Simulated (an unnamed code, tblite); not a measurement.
Cost and result up the ladder for `Fc1cc(-c2sc(C(F)(F)F)cc2F)sc1-c1cc(F)c(-c2cc(F)c(C(F)(F)F)s2)s1` (36 atoms). Total charge 0; singlet. Geometry: PBE-D4/def2-SVP.

```
atom   x (Å)   y (Å)   z (Å)
  F1  -2.460  -0.311   2.952
  C2  -1.478  -0.926   2.278
  C3  -0.999  -2.201   2.643
  C4   0.022  -2.637   1.799
  C5   0.754  -3.875   1.856
  S6   0.422  -5.088   3.072
  C7   1.649  -6.145   2.437
  C8   1.953  -7.447   3.113
  F9   2.668  -7.274   4.252
 F10   0.819  -8.102   3.458
 F11   2.675  -8.247   2.298
 C12   2.295  -5.608   1.338
 C13   1.778  -4.329   1.022
 F14   2.227  -3.596  -0.007
 S15   0.367  -1.444   0.558
 C16  -0.856  -0.349   1.166
 C17  -1.119   0.931   0.567
 C18  -2.062   1.888   0.946
 C19  -2.018   3.026   0.113
 F20  -2.836   4.072   0.291
 C21  -1.067   2.990  -0.912
 C22  -0.791   3.990  -1.910
 C23  -1.359   5.259  -2.039
 C24  -0.835   5.954  -3.156
 F25  -1.221   7.192  -3.471
 C26   0.109   5.248  -3.888
 C27   0.890   5.714  -5.073
 F28   1.863   6.597  -4.735
 F29   1.496   4.666  -5.686
 F30   0.098   6.331  -5.978
 S31   0.373   3.682  -3.183
 S32  -0.192   1.476  -0.821
 H33  -1.392  -2.772   3.494
 H34   3.098  -6.108   0.783
 H35  -2.755   1.772   1.786
 H36  -2.115   5.670  -1.361
```

The unnamed code on 2 threads of AMD EPYC 7R13 on a shared host and a share (18 GiB) of an NVIDIA H100 80GB HBM3; xTB runs through tblite. Times are rough, summed over both states, and most runs start from the orbitals of an earlier one. PBE0-D4/def2-TZVP serves as the yardstick here, not as an exact answer. The other state is a triplet.

The xTB rows come from tblite. Single mean-field runs in def2-TZVP are fitted with def2-universal-jkfit.

xTB has no spin-polarisation term.

```
                         level  functions  wall time
                      GFN1-xTB        156          -
                      GFN2-xTB        152          -
PBE-D4/def2-TZVP (with forces)       1040       24 s
             PBE0-D4/def2-TZVP       1040       30 s
```

Problem. Estimate what each level gives for the vertical triplet (eV).

Solution. 
```csv
level,vertical triplet (eV),difference from PBE0-D4/def2-TZVP (eV)
GFN1-xTB,1.69,-0.06
GFN2-xTB,1.70,-0.05
PBE-D4/def2-TZVP (with forces),1.59,-0.16
PBE0-D4/def2-TZVP,1.75,0.00
```
